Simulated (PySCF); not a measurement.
**[Pb(CN)3]+ at several levels of theory**

Computed with PySCF 2.14.0 (density fitting, no spin-orbit coupling) at the geometry relaxed with r2SCAN:

```xyz
7
[Pb(CN)3]+ (singlet)
Pb    0.5401    0.0000    0.0000
C    -0.5308    0.0000    1.8438
N    -1.1213    0.0000    2.8517
C    -0.5308    0.0000   -1.8438
N    -1.1213    0.0000   -2.8517
C     2.6722    0.0000    0.0000
N     3.8403    0.0000    0.0000
```

```json
{"level": "r2SCAN", "basis": "Pb def2-SVP with ECP60, C def2-SVP, N def2-SVP", "state": "singlet", "HOMO (eV)": "-14.61", "gap (eV)": "3.69", "charge on Pb1 (e)": "1.20", "dipole about the centre of mass (D)": "0.02", "largest force component (eV/Å)": "0.01"}
{"level": "PBE", "basis": "the same", "state": "singlet", "HOMO (eV)": "-14.11", "gap (eV)": "3.18", "charge on Pb1 (e)": "1.06", "dipole about the centre of mass (D)": "0.02", "largest force component (eV/Å)": "1.07"}
{"level": "B3LYP", "basis": "the same", "state": "singlet", "HOMO (eV)": "-15.47", "gap (eV)": "4.90", "charge on Pb1 (e)": "1.12", "dipole about the centre of mass (D)": "0.03", "largest force component (eV/Å)": "0.51"}
{"level": "wB97X", "basis": "the same", "state": "singlet", "HOMO (eV)": "-18.26", "gap (eV)": "9.76", "charge on Pb1 (e)": "1.24", "dipole about the centre of mass (D)": "0.03", "largest force component (eV/Å)": "1.28"}
{"level": "r2SCAN", "basis": "Pb def2-TZVP with ECP60, C def2-TZVP, N def2-TZVP", "state": "singlet", "HOMO (eV)": "-14.61", "gap (eV)": "3.73", "charge on Pb1 (e)": "1.34", "dipole about the centre of mass (D)": "0.03", "largest force component (eV/Å)": "0.92"}
{"level": "r2SCAN", "basis": "Pb x2c-SVPall, C x2c-SVPall, N x2c-SVPall", "state": "singlet", "HOMO (eV)": "-14.60", "gap (eV)": "3.69", "charge on Pb1 (e)": "1.38", "dipole about the centre of mass (D)": "0.02", "largest force component (eV/Å)": "0.19"}
```

Charges are Mulliken's, which hang on the basis. The relaxation used the grid (50, 194), these runs (75, 302) or, all-electron (x2c bases, spin-free X2C Hamiltonian), (99, 590).

Q: What does HF with Pb def2-SVP with ECP60, C def2-SVP, N def2-SVP give here?

A: state singlet, HOMO (eV) -18.93, gap (eV) 11.44, charge on Pb1 (e) 1.59, dipole about the centre of mass (D) 0.03, largest force component (eV/Å) 4.49. Time: 2.2 s on 2 threads of Arm Neoverse V2, on a shared host, from an already converged density.

In the first row's basis the gap widens with exact exchange: 3.2 to 3.7 eV for PBE, r2SCAN (none); 4.9 eV for B3LYP (a fixed share); 9.8 to 11.4 eV for wB97X, Hartree–Fock (rising or full at long range).

No frequency check is given that shows the relaxed geometry to be a minimum.
